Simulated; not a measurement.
Values are calculated unless marked as measured or tabulated.
All-electron atom: Rg in [Rn] 5f14 6d10 7s0.75 7p0.25 (fractional occupations, a model configuration). Level of theory: scalar-relativistic Kohn-Sham, BP86, spin-polarised, spherical densities, finite nucleus; open shells are filled with parallel spins first (spin-orbit coupling, left out, can overturn this in heavy ions); Fermi nuclear charge, rms radius 6.05 fm (estimated from 0.836 A^(1/3) + 0.57 fm) (a radial shooting solver on a logarithmic mesh with Libxc functionals). Some entries of the table are withheld. Estimate them.

| orbital | occ. | eigenvalue (eV) | <1/r> (bohr^-1) | <r> (bohr) |
|---|---|---|---|---|
| 1s up | 1 | -187497.0 | 182.7 | 0.009982 |
| 1s down | 1 | -187497.0 | 182.7 | 0.009982 |
| 2s up | 1 | -37990.96 | 43.16 | 0.04190 |
| 2s down | 1 | -37990.95 | 43.16 | 0.04190 |
| 2p up | 3 | -28735.99 | 30.99 | 0.04205 |
| 2p down | 3 | -28735.98 | 30.99 | 0.04205 |
| 3s up | 1 | -10149.55 | 15.41 | 0.1093 |
| 3s down | 1 | -10149.55 | 15.41 | 0.1093 |
| 3p up | 3 | -7676.991 | 12.12 | 0.1187 |
| 3p down | 3 | -7676.986 | 12.12 | 0.1187 |
| 3d up | 5 | -6144.359 | 10.92 | 0.1095 |
| 3d down | 5 | -6144.354 | 10.92 | 0.1095 |
| 4s up | 1 | -2877.204 | 6.739 | 0.2332 |
| 4s down | 1 | -2877.197 | 6.740 | 0.2332 |
| 4p up | 3 | -2076.888 | 5.503 | 0.2612 |
| 4p down | 3 | -2076.879 | 5.503 | 0.2612 |
| 4d up | 5 | -1493.610 | 4.924 | 0.2697 |
| 4d down | 5 | -1493.601 | 4.924 | 0.2697 |
| 4f up | 7 | -947.9595 | 4.566 | 0.2564 |
| 4f down | 7 | -947.9508 | 4.566 | 0.2564 |
| 5s up | 1 | -733.6872 | 3.187 | 0.4614 |
| 5s down | 1 | -733.6774 | 3.187 | 0.4614 |
| 5p up | 3 | -468.3059 | 2.612 | 0.5331 |
| 5p down | 3 | -468.2938 | 2.613 | 0.5331 |
| 5d up | 5 | -257.1590 | 2.227 | 0.6026 |
| 5d down | 5 | -257.1406 | 2.228 | 0.6026 |
| 6s up | 1 | -126.6731 | 1.436 | 0.9507 |
| 6s down | 1 | -126.6527 | 1.436 | 0.9506 |
| 5f up | 7 | -63.9221 | 1.779 | 0.7300 |
| 5f down | 7 | -63.8997 | 1.779 | 0.7299 |
| 6p up | 3 | -56.9520 | 1.096 | 1.199 |
| 6p down | 3 | -56.9012 | 1.097 | 1.197 |
| 7s up | 0.75 | -9.2570 | 0.4964 | 2.556 |
| 7s down | 0 | -8.7104 | 0.4983 | 2.552 |
| 6d up | 5 | -7.2574 | (1) | 1.858 |
| 6d down | 5 | -6.9517 | (2) | 1.841 |
| 7p up | 0.25 | -1.3792 | 0.2713 | 4.682 |

Answer. 
(1) 6d up <1/r> (bohr^-1): 0.7027
(2) 6d down <1/r> (bohr^-1): 0.7090

The calculation behind this needed 0.49 s (wall time) on one thread of Arm Neoverse N1. The host was shared with other jobs.
